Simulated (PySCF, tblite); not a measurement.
Isomers of C6H10NP, one GFN2-xTB conformer each. Single-point energies are computed at PBE0/pcSseg-1 (PySCF, gas phase, no added dispersion term), electronic only.

| SMILES | GFN2-xTB relative energy (kJ/mol) |
| --- | --- |
| N#CCPC1CCC1 | 156.7 |
| CCc1cn(C)cp1 | 5.7 |
| C#CCP(N)C1CC1 | 242.4 |
| CC(C)n1ccpc1 | 1.4 |
| CCc1pccn1C | 4.9 |
| CCn1cpc(C)c1 | 0.0 |

Conformers: `[N:1]#[C:2][CH2:3][PH:4][CH:5]1[CH2:6][CH2:7][CH2:8]1` with C2–C3–P4–C5 57°, C3–P4–C5–C6 -174°, P4–C5–C6–C7 -130°, C5–C6–C7–C8 12°, C6–C7–C8–C5 -12°, P4–C5–C8–C7 130°; `[CH3:1][CH2:2][c:3]1[cH:4][n:5]([CH3:6])[cH:7][p:8]1` with C1–C2–C3–C4 -87°; `[CH:1]#[C:2][CH2:3][P:4]([NH2:5])[CH:6]1[CH2:7][CH2:8]1` with C2–C3–P4–N5 165°, C3–P4–N5–H -165° and 77°, C3–P4–C6–C7 -90°; `[CH3:1][CH:2]([CH3:3])[n:4]1[cH:5][cH:6][p:7][cH:8]1` with C1–C2–N4–C5 118°; `[CH3:1][CH2:2][c:3]1[p:4][cH:5][cH:6][n:7]1[CH3:8]` with C1–C2–C3–P4 -89°; `[CH3:1][CH2:2][n:3]1[cH:4][p:5][c:6]([CH3:7])[cH:8]1` with C1–C2–N3–C4 -87°.

**Question.** What does PBE0/pcSseg-1 give for the same structures?

**Answer.** 
```tsv
SMILES	PBE0/pcSseg-1 E (Eh)	PBE0/pcSseg-1 (kJ/mol)	GFN2-xTB (kJ/mol)	point group
CCn1cpc(C)c1	-630.23405	0.0	0.0	C1
CC(C)n1ccpc1	-630.23372	0.9	1.4	Cs
CCc1pccn1C	-630.23128	7.3	4.9	C1
CCc1cn(C)cp1	-630.23073	8.7	5.7	C1
N#CCPC1CCC1	-630.18496	128.9	156.7	C1
C#CCP(N)C1CC1	-630.13368	263.5	242.4	C1
```

Both levels put the same isomer lowest; measured from each level's own lowest isomer, the values differ by up to 27.8 kJ/mol (N#CCPC1CCC1: 156.7 against 128.9). As drawn, the lowest has an aromatic ring, which the highest lacks; the highest has a three-membered ring, a C≡C bond and an N–H bond, which the lowest lacks. Neighbours about 10 kJ/mol apart or less (CCn1cpc(C)c1 and CC(C)n1ccpc1; CC(C)n1ccpc1 and CCc1pccn1C; CCc1pccn1C and CCc1cn(C)cp1) can change places with a better method, another conformer or zero-point energy.

**Question.** Which frontier levels, dipoles and rotational constants go with these structures?

**Answer.** 
| SMILES | HOMO (eV, PBE0/pcSseg-1) | LUMO (eV) | dipole (D) | A, B, C (MHz) |
| --- | --- | --- | --- | --- |
| CCn1cpc(C)c1 | -6.16 | -0.05 | 3.76 | 3331, 1177, 946.1 |
| CC(C)n1ccpc1 | -6.23 | -0.01 | 4.12 | 3707, 1114, 1050 |
| CCc1pccn1C | -5.97 | 0.00 | 3.94 | 2381, 1709, 1089 |
| CCc1cn(C)cp1 | -6.16 | 0.01 | 3.78 | 3031, 1252, 959.9 |
| N#CCPC1CCC1 | -7.51 | 0.07 | 2.98 | 3049, 1022, 920.7 |
| C#CCP(N)C1CC1 | -6.13 | 0.67 | 1.42 | 2092, 1544, 965.5 |

**Question.** What happens when harmonic zero-point energies from GFN2-xTB frequencies are added?

**Answer.** 
| SMILES | ZPE (kJ/mol) | electronic (kJ/mol) | with ZPE (kJ/mol) |
| --- | --- | --- | --- |
| CCn1cpc(C)c1 | 388.4 | 0.0 | 0.0 |
| CC(C)n1ccpc1 | 389.9 | 0.9 | 2.4 |
| CCc1pccn1C | 389.7 | 7.3 | 8.6 |
| CCc1cn(C)cp1 | 388.4 | 8.7 | 8.7 |
| N#CCPC1CCC1 | 379.2 | 128.9 | 119.7 |
| C#CCP(N)C1CC1 | 374.2 | 263.5 | 249.3 |

The zero-point energies span 15.7 kJ/mol. The order is unchanged.

**Question.** As an exercise, what shares would exp(−E/RT) give at 500 K from these electronic energies alone (no entropy, no degeneracies)?

**Answer.** RT = 4.157 kJ/mol: CCn1cpc(C)c1 47.5 %, CC(C)n1ccpc1 38.4 %, CCc1pccn1C 8.3 %, CCc1cn(C)cp1 5.8 %, N#CCPC1CCC1 under 0.1 %, C#CCP(N)C1CC1 under 0.1 %.

Wall time of the runs with 18 atoms in the input, where recorded: PBE0/pcSseg-1 NMR shielding in PySCF (6 runs), 30 s to 2.1 min each. They ran on one thread of Arm Neoverse V1 or Arm Neoverse V2 (where recorded). Each time covers all that its run computed. Some hosts were shared with other jobs.
